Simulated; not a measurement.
Program: an electronic-structure code.

The input (input.yaml):

```yaml
crystal:
  periodic: [false, false, false]
  atoms:
    - { symbol: "N", position_ang: [-0.184998, 1.261896, -0.754066] }
    - { symbol: Al, position_ang: [-0.09309, -0.176245, 0.210094] }
    - { symbol: "N", position_ang: [1.212291, -1.276338, -0.079615] }
    - { symbol: S, position_ang: [-1.522654, -0.593571, 1.705836] }
    - { symbol: H, position_ang: [0.469102, 1.510818, -1.513975] }
    - { symbol: H, position_ang: [-0.916625, 1.988176, -0.69583] }
    - { symbol: H, position_ang: [1.961317, -1.147839, -0.778889] }
    - { symbol: H, position_ang: [1.383679, -2.155139, 0.434197] }
    - { symbol: H, position_ang: [-0.034998, 1.361896, -0.754066] }
basis:
  gaussian: { orbitals: STO-3G }
hamiltonian:
  xc: r2scan
neb:
  order_check: false
  images: 7
  f_tol: 0.05
  max_iterations: 8
  initial_path: idpp
  spring: 50.0
  final_atoms:
    - { symbol: "N", position_ang: [-0.19015841, 1.25765188, -0.75914482] }
    - { symbol: Al, position_ang: [-0.09302383, -0.17726772, 0.20917983] }
    - { symbol: "N", position_ang: [1.21514658, -1.27484883, -0.07704313] }
    - { symbol: S, position_ang: [-1.52329901, -0.59334022, 1.70465413] }
    - { symbol: H, position_ang: [-0.91822033, 1.98695073, -0.69491642] }
    - { symbol: H, position_ang: [0.47285957, 1.5163476, -1.50796394] }
    - { symbol: H, position_ang: [1.96089478, -1.14936893, -0.78037469] }
    - { symbol: H, position_ang: [1.38500274, -2.15490753, 0.43508951] }
    - { symbol: H, position_ang: [-2.22060211, 0.54258403, 1.45332052] }
```

Command:

```bash
$ dft run input.yaml --threads 1 --pin off --max-ram 2048MiB --backend cpu --events-out ev --progress --plain --runs-dir out
```

Problem. What happens when this is run, and what is wrong with the input?

Solution. The last atom was typed 0.18 Å from the first. The program accepted the input, but its numbers aren't properties of this system. The run was cut off at its time limit.

```
WARN: NEB end point (image 0): max|allowed force component| = 1.960e3 eV/Å (the criterion of neb.relax_end_points is 1.000e-2). That is over neb.f_tol: it is no minimum, so the barrier can be far off. Relax it first
NEB end point (image 8): max|allowed force component| = 1.704e-3 eV/Å (the criterion of neb.relax_end_points is 1.000e-2)
NEB iter   1: max|band force component| = 1.427e2 eV/Å  barrier→ = 0.0000 eV  barrier← = 275.6628 eV  Δτ_max = 0.2000 Å  (538 SCF iters)
NEB iter   2: max|band force component| = 2.116e1 eV/Å  barrier→ = 0.0000 eV  barrier← = 275.6628 eV  Δτ_max = 0.2000 Å  (259 SCF iters)
NEB iter   3: max|band force component| = 1.291e1 eV/Å  barrier→ = 0.0000 eV  barrier← = 275.6628 eV  Δτ_max = 0.2000 Å  (218 SCF iters)
NEB iter   4: max|band force component| = 7.015e0 eV/Å  barrier→ = 0.0000 eV  barrier← = 275.6628 eV  Δτ_max = 0.2000 Å  (216 SCF iters)
NEB iter   5: max|band force component| = 1.197e1 eV/Å  barrier→ = 0.0000 eV  barrier← = 275.6628 eV  Δτ_max = 0.1010 Å  (199 SCF iters)
Error: SIGTERM received: run cancelled behind 454 evaluations of the mean field
```

Time and hardware: the r2SCAN/STO-3G path search behind this (9 atoms in its input) was stopped at its time limit after 90 s of wall time on one thread of Intel Xeon at 2.7 GHz, with a peak memory of 0.12 GiB. The host was shared, so the time is rough. The program was a development build.
